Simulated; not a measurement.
Question: Mc, 115 electrons, occupied as [Rn] 5f14 6d10 7s2 7p3 (a chosen configuration; the ground configuration is not known). All-electron calculation, scalar-relativistic Kohn-Sham, LDA (Slater exchange, Perdew-Wang correlation), spin-polarised, spherical densities, finite nucleus; open shells are filled with parallel spins first (spin-orbit coupling, left out, can overturn this in heavy ions); Fermi nuclear charge, rms radius 6.1 fm (estimated from 0.836 A^(1/3) + 0.57 fm). Program: a radial shooting solver on a logarithmic mesh with Libxc functionals. Some entries of the table are withheld. Estimate them.

| orbital | occ. | eigenvalue (eV) | <1/r> (bohr^-1) | <r> (bohr) |
|---|---|---|---|---|
| 1s up | 1 | -206702.6 | 201.0 | 0.009307 |
| 1s down | 1 | -206702.5 | 201.0 | 0.009307 |
| 2s up | 1 | -42662.55 | 47.43 | 0.03913 |
| 2s down | 1 | -42662.53 | 47.43 | 0.03913 |
| 2p up | 3 | -31413.37 | 32.56 | 0.04013 |
| 2p down | 3 | -31413.35 | 32.56 | 0.04013 |
| 3s up | 1 | -11514.87 | 16.75 | 0.1026 |
| 3s down | 1 | -11514.85 | 16.75 | 0.1026 |
| 3p up | 3 | -8526.121 | 12.76 | 0.1132 |
| 3p down | 3 | -8526.108 | 12.76 | 0.1132 |
| 3d up | 5 | -6811.739 | 11.41 | 0.1048 |
| 3d down | 5 | -6811.727 | 11.41 | 0.1048 |
| 4s up | 1 | -3338.051 | 7.302 | 0.2187 |
| 4s down | 1 | -3338.035 | 7.302 | 0.2187 |
| 4p up | 3 | -2372.208 | 5.819 | 0.2480 |
| 4p down | 3 | -2372.191 | 5.819 | 0.2480 |
| 4d up | 5 | -1721.268 | 5.187 | 0.2563 |
| 4d down | 5 | -1721.250 | 5.187 | 0.2563 |
| 4f up | 7 | -1130.381 | 4.817 | 0.2425 |
| 4f down | 7 | -1130.364 | 4.817 | 0.2425 |
| 5s up | 1 | -894.0409 | 3.476 | 0.4290 |
| 5s down | 1 | -894.0113 | 3.476 | 0.4290 |
| 5p up | 3 | -569.2144 | 2.800 | 0.5004 |
| 5p down | 3 | -569.1834 | 2.800 | 0.5004 |
| 5d up | 5 | -329.3833 | 2.395 | 0.5624 |
| 5d down | 5 | -329.3448 | 2.395 | 0.5624 |
| 6s up | 1 | -176.7642 | 1.606 | 0.8611 |
| 6s down | 1 | -176.6883 | 1.606 | 0.8611 |
| 5f up | 7 | -111.8753 | 1.973 | 0.6559 |
| 5f down | 7 | -111.8249 | 1.973 | 0.6558 |
| 6p up | 3 | (1) | 1.231 | (2) |
| 6p down | 3 | (3) | 1.232 | (4) |
| 6d up | 5 | -21.8770 | 0.8785 | (5) |
| 6d down | 5 | -21.5371 | 0.8858 | (6) |
| 7s up | 1 | -18.9626 | 0.6215 | 2.066 |
| 7s down | 1 | -18.0236 | 0.6314 | 2.039 |
| 7p up | 3 | -4.9120 | 0.3873 | 3.230 |
| 7p down | 0 | -3.5233 | 0.3816 | 3.325 |

Answer: 
(1) 6p up eigenvalue (eV): -86.0036
(2) 6p up <r> (bohr): 1.077
(3) 6p down eigenvalue (eV): -85.9137
(4) 6p down <r> (bohr): 1.076
(5) 6d up <r> (bohr): 1.477
(6) 6d down <r> (bohr): 1.463

Time and hardware: the run behind this took 0.3 s (wall time) on one thread (processor not recorded).
